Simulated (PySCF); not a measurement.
**Finite-field polarisability of Ni²⁺ (nickel, charge +2)**

[Ar] 3d8, high-spin 3F determinant. All numbers are calculated (PySCF 2.14, the non-relativistic Hamiltonian (point nucleus), in def2-TZVPPD (6s6p4d2f1g, 67 functions)). Frozen: [Ar]. Energy changes in a uniform field (μhartree):

```
axis  F (au)        HF       MP2      CCSD   CCSD(T)
   x  0.0098  -100.740  -112.111  -109.806  -111.407
   x  0.0196  -403.065  -448.601  -439.374  -445.790
   y  0.0098  -100.740  -112.111  -109.806  -111.407
   y  0.0196  -403.065  -448.601  -439.374  -445.790
   z  0.0098  -100.740  -112.111  -109.806  -111.407
   z  0.0196  -403.065  -448.601  -439.374  -445.790
```

Task: Derive α along x at CCSD(T) from the two fields.

Result: With ΔE = −αF²/2 − γF⁴/24, α = −(16 ΔE(F) − ΔE(2F))/(6F²) = 2.320 bohr³.

Task: And the mean polarisability at each level?

Result: HF 2.098, MP2 2.334, CCSD 2.286, CCSD(T) 2.320 bohr³.
